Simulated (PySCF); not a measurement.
CH7Cl2NSi2, singlet, at a GFN2-xTB geometry, atoms displaced at random by about 0.03 Å a coordinate.

PySCF was given this input:
```python
from pyscf import gto, scf

mol = gto.M(
    atom='''
Si    0.88888835   -0.44502149    0.28259097
Cl    1.95388984   -1.11614016   -1.24414617
Cl    1.44846244    1.43262995    0.80284344
N    -0.74438558   -0.44998225   -0.12749401
Si   -2.06807325    0.48074164    0.49205241
C    -3.63114191   -0.21248039   -0.33216849
H     1.20169633   -1.23734825    1.48045757
H    -0.96809674   -1.12936607   -0.83712502
H    -1.97059005    0.39308532    1.96502016
H    -1.83160171    1.92736645   -0.02568994
H    -4.46209383    0.33960543    0.02748669
H    -3.77387583   -1.29613141    0.01078930
H    -3.58089367   -0.14941306   -1.38040867
''',
    basis='sto-3g',
    verbose=3,
)

mf = scf.RHF(mol)
mf.kernel()
g = mf.nuc_grad_method()
grad = g.kernel()
```

Task: Estimate the number of basis functions that HF/STO-3G, gradient (PySCF) returns for this input.

Result: 53

Task: Predict the dipole moment from HF/STO-3G, gradient.

Result: 3.99 D

Task: Predict the HOMO-LUMO gap from HF/STO-3G, gradient.

Result: 17.66 eV

Task: What is the computed Mulliken (on the basis functions themselves) charges in atom order (HF/STO-3G, gradient)?

Result: Si1 1.10, Cl2 -0.37, Cl3 -0.39, N4 -0.74, Si5 0.88, C6 -0.37, H7 -0.13, H8 0.16, H9 -0.16, H10 -0.16, H11 0.06, H12 0.05, H13 0.07
